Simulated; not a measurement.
Values are calculated unless marked as measured or tabulated.
All-electron atom: Er in [Xe] 4f12 6p2 (not the ground configuration). Level of theory: Dirac Kohn-Sham, LDA (Slater exchange, Perdew-Wang correlation), spin-unpolarised, spherical densities, finite nucleus; open shells are shared between the two j in proportion to 2j + 1; Fermi nuclear charge, rms radius 5.2516 fm (a radial shooting solver on a logarithmic mesh with Libxc functionals).

Normalised radial functions P(r) = r R(r) (large component), r in bohr:

| r | 4f7/2 |
|---|---|
| 0.00102 | 0.0000 |
| 0.001648 | 0.0000 |
| 0.002663 | 0.0000 |
| 0.004304 | 0.0000 |
| 0.006956 | 0.0000 |
| 0.01124 | 0.0001 |
| 0.01817 | 0.0004 |
| 0.02936 | 0.0021 |
| 0.04744 | 0.0108 |
| 0.07667 | 0.0478 |
| 0.1229 | 0.1700 |
| 0.1986 | 0.4682 |
| 0.321 | 0.8974 |
| 0.5188 | 1.1108 |
| 0.8384 | 0.8940 |
| 1.355 | 0.5066 |
| 2.19 | 0.2148 |
| 3.539 | 0.0673 |
| 5.719 | 0.0138 |
| 9.242 | 0.0013 |
| 14.94 | 0.0000 |

4f7/2: eigenvalue -5.751 eV, 0 radial nodes, <r> = 0.836 bohr, 90 % of the charge inside 1.47 bohr.

The run behind this took 0.2 s of wall time on one thread (processor not recorded).
